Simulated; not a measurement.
All-electron atom: Db in [Rn] 5f14 6d3 7s2. All-electron calculation, scalar-relativistic Kohn-Sham, SCAN, spin-polarised, spherical densities, finite nucleus; open shells are filled with parallel spins first (spin-orbit coupling, left out, can overturn this in heavy ions); meta-GGA in the generalised Kohn-Sham scheme; Fermi nuclear charge, rms radius 5.96 fm (estimated from 0.836 A^(1/3) + 0.57 fm). Program: a radial shooting solver on a logarithmic mesh with Libxc functionals.

Radial electron density D(r) = 4 pi r^2 rho(r):

| r (bohr) | D(r) (e/bohr) | spin D(r) |
|---|---|---|
| 0.0008972 | 40.81 | 0.0000725 |
| 0.001236 | 57.57 | 0.0000988 |
| 0.001702 | 78.83 | 0.000128 |
| 0.002343 | 103.7 | 0.000151 |
| 0.003201 | 128.8 | 0.000154 |
| 0.004409 | 150.0 | 0.000105 |
| 0.006071 | 159.9 | -0.0000388 |
| 0.008361 | 154.3 | -0.000316 |
| 0.01142 | 140.7 | -0.000667 |
| 0.01573 | 139.2 | -0.000722 |
| 0.02166 | 168.7 | 0.000919 |
| 0.02983 | 209.0 | 0.00780 |
| 0.04075 | 207.5 | 0.0245 |
| 0.05612 | 173.1 | 0.0498 |
| 0.07729 | 188.8 | 0.0543 |
| 0.1064 | 209.9 | 0.00686 |
| 0.1454 | 154.3 | -0.0123 |
| 0.2002 | 150.4 | 0.0715 |
| 0.2758 | 147.1 | 0.0447 |
| 0.3798 | 73.85 | 0.0261 |
| 0.5188 | 61.52 | 0.194 |
| 0.7145 | 50.20 | -0.0235 |
| 0.9839 | 27.37 | 0.118 |
| 1.355 | 13.85 | 1.02 |
| 1.851 | 5.815 | 1.51 |
| 2.549 | 2.451 | 1.13 |
| 3.511 | 1.096 | 0.461 |
| 4.835 | 0.3071 | 0.0964 |
| 6.605 | 0.04167 | 0.00996 |
| 9.096 | 0.002097 | 0.000551 |

D(r) has 5 maxima, at r = 0.00632, 0.0345, 0.0990, 0.237, 0.549 bohr, and minima at 0.0138, 0.0613, 0.171, 0.468 bohr, inside which lie 1.80, 10.63, 30.26, 63.19 electrons.

Timing: the run behind this needed 1.7 s (wall time) on one thread (processor not recorded).
